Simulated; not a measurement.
Lv I, configuration [Rn] 5f14 6d10 7s1 7p4 6f1 (a chosen configuration; the ground configuration is not known). All-electron calculation, scalar-relativistic Kohn-Sham, PBE, spin-unpolarised, spherical densities, point nucleus. Program: a radial shooting solver on a logarithmic mesh with Libxc functionals.

Normalised radial functions P(r) = r R(r), r in bohr:

```
   r/bohr * 7p (the largest magnitude, 0.69, reaches the edge; | marks zero)
 0.001583                             *
 0.001918                             *
 0.002306                             *
 0.002772                             *
 0.003332                             |*
 0.004005                             |*
 0.004853                             |*
 0.005833                             |*
 0.007011                             | *
 0.008428                             | *
  0.01021                             | *
  0.01227                             |  *
  0.01475                             |  *
  0.01774                             |  *
  0.02132                             |  *
  0.02583                             |  *
  0.03105                             | *
  0.03732                             |*
  0.04486                             *
  0.05392                           * |
  0.06534                         *   |
  0.07853                        *    |
   0.0944                         *   |
   0.1135                            *|
   0.1364                             | *
   0.1653                             |     *
   0.1986                             |     *
   0.2388                             |  *
    0.287                           * |
    0.345                      *      |
    0.418                    *        |
   0.5025                         *   |
    0.604                             |   *
    0.726                             |          *
   0.8727                             |            *
    1.057                             |        *
    1.271                            *|
    1.528                *            |
    1.836       *                     |
    2.207  *                          |
    2.675  *                          |
    3.215       *                     |
    3.864             *               |
    4.645                   *         |
    5.628                        *    |
    6.765                           * |
    8.132                            *|
    9.775                             *
    11.75                             *
    14.24                             *
    17.11                             *
    20.57                             *
    24.72                             *
    29.72                             *
    36.01                             *
    43.28                             *
    52.03                             *
```

7p: eigenvalue -11.134 eV, 5 radial nodes at r = 0.0430, 0.122, 0.269, 0.558, 1.24 bohr, <r> = 2.77 bohr, 90 % of the charge inside 4.03 bohr.

Cost: the run behind this took 0.38 s of wall time on one thread (processor not recorded).
